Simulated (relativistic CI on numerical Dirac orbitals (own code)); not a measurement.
Computed by Dirac-Coulomb-Breit CI, separate exchange-only KLI orbitals for each configuration, model QED, unscaled Slater integrals (own radial code, finite nucleus).

CI space (outside the closed core [Ar] 3d10): 4s2.4p6.4d10, 4s2.4p6.4d9.4f, 4s2.4p5.4d10.4f, 4s.4p6.4d10.4f, 4s2.4p6.4d9.5s, 4s2.4p6.4d9.5p, 4s2.4p6.4d9.5d, 4s2.4p5.4d10.5s, 4s2.4p6.4d9.5f, 4s2.4p5.4d10.5p, 4s2.4p6.4d9.5g, 4s2.4p6.4d9.6s, 4s2.4p5.4d10.5d, 4s.4p6.4d10.5s, 4s2.4p6.4d9.6p, 4s2.4p5.4d10.5f, 4s2.4p6.4d9.6d, 4p6.4d10.4f2, 4p6.4d9.4f3, 4p5.4d10.4f3, 4p6.4d9.4f2.5s, 4p6.4d9.4f2.5p, 4p6.4d9.4f2.5d. Double excitations out of closed p, d and f shells are left out; levels of such configurations are missing from the list, as are those of other unlisted configurations, and high levels can miss mixing partners. These lack a partner that the ground configuration has and come out too high: 4s2.4p5.4d10.5s, 4s2.4p6.4d9.5f, 4s2.4p5.4d10.5p, 4s2.4p6.4d9.5g, 4s2.4p6.4d9.6s.

At this charge energies of transitions that change n are usually good to better than 1 %, and those within a shell (Δn = 0) to a few per cent.

Outline of the computed level scheme of Bh LXII. Lowest level of each configuration: 4s2.4p6.4d10 1S_0 at 0.00 eV; 4s2.4p6.4d9.4f 3P°_0 at 352.03 eV; 4s2.4p5.4d10.4f 3D_1 at 813.64 eV; 4s2.4p6.4d9.5s 3D_3 at 1122.82 eV; 4s2.4p6.4d9.5p 3P°_2 at 1226.32 eV.

Some strong electric-dipole decays among the lowest 45 levels: 4s2.4p5.4d10.4f 3G_3 → 4s2.4p6.4d9.4f 3H°_4 (2.5e+13 s⁻¹); 4s2.4p5.4d10.4f 3G_4 → 4s2.4p6.4d9.4f 3H°_5 (2.4e+13 s⁻¹); 4s2.4p6.4d9.5p 1P°_1 → 4s2.4p6.4d10 1S_0 (2.2e+13 s⁻¹); 4s2.4p6.4d9.5p 3D°_1 → 4s2.4p6.4d10 1S_0 (1.6e+13 s⁻¹); 4s2.4p5.4d10.4f 3F_2 → 4s2.4p6.4d9.4f 3F°_2 (1.5e+13 s⁻¹); 4s2.4p5.4d10.4f 3D_3 → 4s2.4p6.4d9.4f 3F°_3 (1.4e+13 s⁻¹); 4s2.4p5.4d10.4f 3D_3 → 4s2.4p6.4d9.4f 3P°_2 (1.3e+13 s⁻¹); 4s2.4p6.4d9.4f 1P°_1 → 4s2.4p6.4d10 1S_0 (1.3e+13 s⁻¹).

LS names give the leading component of a level, which can be under half, so a name can repeat, a term be missing and a line seem to break the LS rules.

Timing: the calculation behind this took 3.9 s of wall time on one thread of Arm Neoverse V2. The host was shared, so the time is rough.
